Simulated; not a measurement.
Reactions of AlBH8OSi2, SMILES `[AlH2][B]([SiH3])O[SiH3]`.

Program: an electronic-structure code. Geometries: PBE0-D4/def2-TZVP. ΔE: electronic, gas phase. CBS: MP2 limit from def2 TZ/QZ plus the TZ coupled-cluster correction, frozen cores. This one scheme is used for every species. Functionals use def2-TZVPP. For Ga outer-core shells are correlated without core-valence functions, which leaves a few kJ/mol of doubt a bond. Scalar relativity is left out up to krypton. Each species was taken in one conformer, which may not be the lowest.

```csv
reaction,r2SCAN-D4 (kJ/mol),HF/CBS(def2) (kJ/mol),CCSD/CBS(def2) (kJ/mol),CCSD(T)/CBS(def2) (kJ/mol)
`[AlH2][B]([SiH3])O[SiH3]` + `O[SiH](S)Cl` → `[SiH3]O[SiH](S)Cl` + `[AlH2][BH]O[SiH3]`,-105,-164,-124,-117
`[AlH2][B]([SiH3])O[SiH3]` + `O[SiH](F)F` → `F[SiH](F)[AlH2]` + `OB([SiH3])O[SiH3]`,-36,-48,-36,-34
`[AlH2][B]([SiH3])O[SiH3]` + `N=C[SiH3]` → `[AlH2]/[N]=C\[SiH3]` + `[SiH3]BO[SiH3]`,-119,-142,-119,-115
`[AlH2][B]([SiH3])O[SiH3]` + `N=C=CO` → `N=C=C[O][AlH2]` + `[SiH3]BO[SiH3]`,-173,-212,-182,-178
`[AlH2][B]([SiH3])O[SiH3]` + `COCO` → `OCOC[SiH3]` + `[AlH2][BH]O[SiH3]`,15,-12,4,8
`[AlH2][B]([SiH3])O[SiH3]` + `OBN[SiH3]` → `OBN([SiH3])[SiH3]` + `[AlH2][BH]O[SiH3]`,-51,-89,-67,-63
`[AlH2][B]([SiH3])O[SiH3]` + `OC[SiH2]O` → `O[SiH2]C(O)[SiH3]` + `[AlH2][BH]O[SiH3]`,-1,-30,-13,-10
`[AlH2][B]([SiH3])O[SiH3]` + `[CH2]1[NH][AlH]1` → `[AlH2][N]1[CH2][AlH]1` + `[SiH3]BO[SiH3]`,-138,-171,-145,-142
`[AlH2][B]([SiH3])O[SiH3]` + `CC(C)N` → `CC(C)[NH][AlH2]` + `[SiH3]BO[SiH3]`,-129,-155,-135,-133
`[AlH2][B]([SiH3])O[SiH3]` + `[NH2][GaH][SiH3]` → `[SiH3][NH][GaH][SiH3]` + `[AlH2][BH]O[SiH3]`,-58,-104,-74,-69
```

Largest T1 diagnostic: 0.015, for `N=C=C[O][AlH2]`.

Wall times of runs on species here (6 to 15 atoms): PBE0-D4/def2-TZVPP single point (24 runs), 1.4 to 7.5 s each; PBE0-D4/def2-TZVP vibrational analysis (17 runs), 42 s to 4.3 min each. They ran on 2 to 4 threads of various AMD EPYC, Arm Neoverse and Intel Xeon processors (where recorded). Some hosts were shared, and the program was a development build.
